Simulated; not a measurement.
`Sc1cc2sc(-c3cc4sc(-c5cc6sc(S)cc6s5)cc4s3)cc2s1`. Charge 0, multiplicity 3. Geometry PBE-D4/def2-SVP, that of the neutral singlet; atoms count from 1.

```xyz
34

S     0.685  -10.048   -1.225
C     0.473   -8.308   -1.049
C     0.424   -7.600    0.147
C     0.370   -6.200   -0.084
S     0.264   -4.790    0.934
C     0.216   -3.722   -0.476
C     0.132   -2.295   -0.288
C     0.149   -1.574    0.907
C     0.048   -0.181    0.680
S     0.015    1.233    1.696
C    -0.130    2.295    0.288
C    -0.214    3.722    0.476
C    -0.270    4.438    1.673
C    -0.364    5.834    1.447
S    -0.473    7.245    2.461
C    -0.475    8.308    1.049
S    -0.689   10.047    1.225
C    -0.427    7.600   -0.146
C    -0.371    6.200    0.084
S    -0.265    4.790   -0.934
C    -0.147    1.574   -0.907
C    -0.046    0.181   -0.681
S    -0.013   -1.233   -1.697
C     0.272   -4.438   -1.673
C     0.366   -5.834   -1.446
S     0.475   -7.245   -2.461
H    -0.504  -10.310   -1.849
H     0.416   -8.088    1.130
H     0.238   -2.052    1.891
H    -0.255    3.955    2.658
H     0.500   10.312    1.846
H    -0.422    8.088   -1.129
H    -0.236    2.052   -1.892
H     0.259   -3.955   -2.658
```

Single mean-field runs in def2-TZVP are fitted with def2-universal-jkfit. At PBE0-D4/def2-TZVP a singlet of charge 0 lies 1.79 eV below the triplet at the same geometry.

**Question.** Estimate the Mulliken populations of the heavy atoms from the PBE0/def2-TZVP orbitals of the program.

**Answer.** 
```json
{"atom": "S1", "charge (e)": "-0.19", "spin (α − β)": "0.00"}
{"atom": "C2", "charge (e)": "0.03", "spin (α − β)": "0.19"}
{"atom": "C3", "charge (e)": "-0.30", "spin (α − β)": "-0.09"}
{"atom": "C4", "charge (e)": "0.07", "spin (α − β)": "0.17"}
{"atom": "S5", "charge (e)": "0.00", "spin (α − β)": "0.03"}
{"atom": "C6", "charge (e)": "0.10", "spin (α − β)": "-0.05"}
{"atom": "C7", "charge (e)": "0.15", "spin (α − β)": "0.33"}
{"atom": "C8", "charge (e)": "-0.37", "spin (α − β)": "0.05"}
{"atom": "C9", "charge (e)": "0.12", "spin (α − β)": "0.14"}
{"atom": "S10", "charge (e)": "-0.01", "spin (α − β)": "0.03"}
{"atom": "C11", "charge (e)": "0.15", "spin (α − β)": "0.33"}
{"atom": "C12", "charge (e)": "0.10", "spin (α − β)": "-0.05"}
{"atom": "C13", "charge (e)": "-0.34", "spin (α − β)": "0.27"}
{"atom": "C14", "charge (e)": "0.09", "spin (α − β)": "-0.07"}
{"atom": "S15", "charge (e)": "0.05", "spin (α − β)": "0.00"}
{"atom": "C16", "charge (e)": "0.03", "spin (α − β)": "0.19"}
{"atom": "S17", "charge (e)": "-0.19", "spin (α − β)": "0.00"}
{"atom": "C18", "charge (e)": "-0.30", "spin (α − β)": "-0.09"}
{"atom": "C19", "charge (e)": "0.07", "spin (α − β)": "0.17"}
{"atom": "S20", "charge (e)": "0.00", "spin (α − β)": "0.03"}
{"atom": "C21", "charge (e)": "-0.37", "spin (α − β)": "0.05"}
{"atom": "C22", "charge (e)": "0.12", "spin (α − β)": "0.14"}
{"atom": "S23", "charge (e)": "-0.01", "spin (α − β)": "0.03"}
{"atom": "C24", "charge (e)": "-0.34", "spin (α − β)": "0.27"}
{"atom": "C25", "charge (e)": "0.09", "spin (α − β)": "-0.07"}
{"atom": "S26", "charge (e)": "0.05", "spin (α − β)": "0.00"}
```
Mulliken values depend strongly on the basis.

**Question.** Where does the spin sit?

**Answer.** Summed by element: S 0.13, C 1.86, H 0.00, of 2 unpaired in all. Largest on single atoms: C7 0.33, C11 0.33, C13 0.27.

**Question.** And the Mayer bond orders between heavy atoms (over 0.3)?

**Answer.** S1–C2 1.08 (1.76 Å); C2–C3 1.57 (1.39 Å); C2–S26 1.17 (1.77 Å); C3–C4 1.23 (1.42 Å); C4–S5 1.21 (1.74 Å); C4–C25 1.32 (1.41 Å); S5–C6 1.20 (1.77 Å); C6–C7 1.15 (1.44 Å); C6–C24 1.34 (1.40 Å); C7–C8 1.25 (1.40 Å); C7–S23 1.17 (1.77 Å); C8–C9 1.43 (1.41 Å); C9–S10 1.19 (1.74 Å); C9–C22 1.16 (1.41 Å); S10–C11 1.17 (1.77 Å); C11–C12 1.15 (1.44 Å); C11–C21 1.25 (1.40 Å); C12–C13 1.34 (1.40 Å); C12–S20 1.20 (1.77 Å); C13–C14 1.31 (1.42 Å); C14–S15 1.21 (1.74 Å); C14–C19 1.32 (1.41 Å); S15–C16 1.17 (1.77 Å); C16–S17 1.08 (1.76 Å); C16–C18 1.57 (1.39 Å); C18–C19 1.23 (1.42 Å); C19–S20 1.21 (1.74 Å); C21–C22 1.43 (1.41 Å); C22–S23 1.19 (1.74 Å); C24–C25 1.31 (1.42 Å); C25–S26 1.21 (1.74 Å).
